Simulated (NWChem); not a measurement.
# CH$_{6}$AlF$_{2}$N; SMILES of its parts N.[CH3][Al]([F])[F]

```xyz
11

Al    -0.0808     0.1268     0.1991
F      1.2251    -0.5917     0.9871
F     -1.5783    -0.4355     0.7318
C      0.0746     1.9816    -0.3735
H      0.0338     2.6636     0.4924
H     -0.7429     2.2839    -1.0498
H      1.0288     2.1851    -0.8885
N      0.0041    -1.0593    -1.4596
H     -0.8546    -1.6122    -1.4904
H      0.7884    -1.7034    -1.3410
H      0.1120    -0.5814    -2.3542
```
Atoms are numbered in this order, from 1.

Level: PBE0/def2-SVP (NWChem), optimised geometry, unscaled harmonic frequencies. 

Q: List the harmonic frequencies with IR intensities, and the thermochemistry.

A: 
```
frequency (cm⁻¹)  IR intensity (km/mol)
----------------  ---------------------
101                                 0.1
110                                 0.3
136                                 7.8
138                                 6.7
182                                 0.8
239                                34.4
252                                41.7
445                                18.4
568                                 5.0
594                                 5.0
625                                73.9
674                                26.4
675                                79.1
813                               178.3
894                               183.0
1197                              226.4
1221                               39.0
1428                                0.6
1433                                2.7
1611                               24.5
1628                               26.2
3043                                4.2
3140                               12.9
3141                                7.5
3493                               25.3
3618                               74.0
3633                               59.9
```

```json
{
 "zero_point_energy": "50.1 kcal/mol",
 "thermal correction to the enthalpy at 298.15 K (with zero-point energy)": "55.9 kcal/mol",
 "heat capacity Cv": "27.2 cal/(mol K)",
 "entropy at 298.15 K and 1 atm (symmetry number 1)": "87.9 cal/(mol K)",
 "dipole_moment": "5.86 D"
}
```

Rigid rotor and harmonic oscillator.
